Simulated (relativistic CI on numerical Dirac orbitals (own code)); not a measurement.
# What each ingredient does to the levels of Ra IX

Base calculation: Dirac-Coulomb-Breit CI, KLI orbitals optimised for each configuration, a model potential for QED, unscaled Slater integrals.

Configuration list (outside the closed core [Xe] 4f14): 5d¹⁰6s², 5d¹⁰6s6p, 5d¹⁰6s6d, 5d¹⁰6s5f, 5d¹⁰6s6f, 5d⁹6s²5f, 5d¹⁰6p6d, 5d¹⁰6s6g, 5d¹⁰6s7s, 5d⁹6s²6p, 5d¹⁰6s7p, 5d¹⁰5f6d, 5d⁹6s²5g, 5d¹⁰5g6p, 5d¹⁰6s7d, 5d¹⁰6s5g, 5d¹⁰6s8s, 5d¹⁰6s8p, 5d¹⁰6p6g, 5d¹⁰5f5g, 5d¹⁰6p², 5d⁹5f6p², 5d¹⁰5f², 5d⁹5f³, 5d¹⁰6d², 5d⁹5f6d², 5d¹⁰5f6p, 5d⁹5f²6p, 5d¹⁰6f², 5d⁹5f6f², 5d¹⁰5g², 5d⁹5f5g². Double excitations out of closed p, d and f shells are left out; levels of such configurations are missing from the list, as are those of other unlisted configurations, and high levels can miss mixing partners. These lack a partner that the ground configuration has and come out too high: 5d⁹6s²6p, 5d⁹6s²5g.

The lowest level and the first level of each name with at least 55 % of one term (blank where a level has no safe partner in the second run):

```
        Level  Base (cm⁻¹)  Shift (cm⁻¹)
  5d¹⁰6s² ¹S0            0             0
5d¹⁰6s6p ³P°0       108582          +414
5d¹⁰6s6p ³P°1       117707          +503
5d¹⁰6s6p ³P°2       177817          +417
5d¹⁰6s6p ¹P°1       202059          +777
  5d¹⁰6p² ³P0       279786          +284
5d¹⁰6s5f ³F°2       297750          +821
5d¹⁰6s5f ³F°3       298790          +804
5d¹⁰6s5f ³F°4       300619          +765
5d¹⁰6s5f ¹F°3       311198          +813
  5d¹⁰6p² ¹D2       334953          +470
  5d¹⁰6p² ³P1       335327          +476
 5d¹⁰6s6d ³D1       387852          +493
 5d¹⁰6s6d ³D3       397490          +547
  5d¹⁰6p² ¹S0       426665          +958
 5d¹⁰5f6p ³G3       440675          +294
 5d¹⁰5f6p ³F2       455494          +253
 5d¹⁰6s7s ³S1       459776          +862
 5d¹⁰6s7s ¹S0       470797         +1134
5d⁹6s²6p ³P°2       475629         +2776
 5d¹⁰5f6p ³F4       509283          +118
 5d¹⁰5f6p ³G5       511664          +152
```

At this charge configurations can still be misplaced by up to about 7 % of their energy. Levels and lines within the n = 5 or 6 shells can be off by up to 10 % or somewhat more, and those that change n by about 2 %, since core polarisation is missing. Levels that differ in their count of f electrons can be misplaced by several ten thousand cm⁻¹, since the correlation energy of f electrons is missing or only estimated; rates across such gaps can be off by orders of magnitude.

(1) One thing was changed in a second run, which moved the levels as shown. Which?
A. valence Slater integrals scaled by 0.9
B. configuration mixing switched off
C. one mean potential for all configurations
D. QED terms removed
E. Breit term removed

Results:

(1) C. One mean potential for all configurations. One potential for all configurations removes the relaxation of the orbitals, which moves whole configurations and changes the integrals a little.

LS names give the leading component of a level, which can be under half, so a name can repeat, a term be missing and a line seem to break the LS rules.

Cost: of two timed runs behind this, the shorter took 11 s of wall time and the longer 15 s, on one thread of Arm Neoverse N1. The hosts were shared, so the times are rough.
